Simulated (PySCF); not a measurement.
A mixed set of molecules. Computed, not measured: TDDFT wB97X-D/def2-SVPD, vertical, gas phase, core orbitals frozen in the response (PySCF 2.14.0, density-fitted response routines). Geometries: GFN2-xTB; one conformer of each isolated species. Triplets are in the Tamm–Dancoff approximation. 'Strongest' means the level of largest summed f among the lowest 8 singlets; it needn't be the same kind of state in each. Ions are computed without counter-ions or solvent.

**Question.** Rank by computed HOMO energy, highest first.
A. `C=[N+](C)CC`
B. `FC(F)[C@H](Cl)C#CCCl`
C. `C=Cn1ccc(C#N)n1`
D. `c1ccc2[nH]nnc2c1`

**Answer.** D (-8.93 eV), C (-9.13 eV), B (-10.30 eV), A (-16.56 eV).

| SMILES | HOMO (eV) | f (strongest) | T1 (eV) | strongest (eV) | gap (eV) | S1 mainly |
| --- | --- | --- | --- | --- | --- | --- |
| c1ccc2[nH]nnc2c1 | -8.93 | 0.70 | 3.76 | 6.88 | 9.29 | H-2→L (88%) |
| C=Cn1ccc(C#N)n1 | -9.13 | 0.42 | 3.68 | 5.29 | 9.16 | H→L (93%) |
| FC(F)[C@H](Cl)C#CCCl | -10.30 | 0.43 | 5.02 | 7.65 | 10.96 | H→L (47%) |
| C=[N+](C)CC | -16.56 | 0.20 | 4.73 | 7.30 | 11.28 | H→L (66%) |

H and L stand for HOMO and LUMO.

Timing: 4 timed runs behind this (TDDFT wB97X-D/def2-SVPD; inputs of 13 to 15 atoms) took 30 to 63 s of wall time each, on one thread of Arm Neoverse V1 or Arm Neoverse V2 (where recorded). Some hosts were shared with other jobs, which can slow a run.
